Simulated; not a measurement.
Results of a calculation; reference values are marked as such.
Species: Fl I. Configuration: [Rn] 5f14 6d10 7s2 7p2 (a chosen configuration; the ground configuration is not known). Level of theory: scalar-relativistic Kohn-Sham, PBE, spin-polarised, spherical densities, point nucleus; open shells are filled with parallel spins first (spin-orbit coupling, left out, can overturn this in heavy ions) (a radial shooting solver on a logarithmic mesh with Libxc functionals).

X-ray form factor f0, the Fourier transform of the density (f0(0) = 114):

sin(theta)/lambda (1/angstrom),f0 (electrons)
0.05,112.378
0.1,108.338
0.15,103.200
0.2,97.743
0.25,92.346
0.3,87.208
0.4,78.020
0.5,70.284
0.6,63.751
0.8,53.361
1,45.590
1.25,38.506
1.5,33.326
2,25.578

Timing: the calculation behind this took 0.46 s of wall time on one thread (processor not recorded).
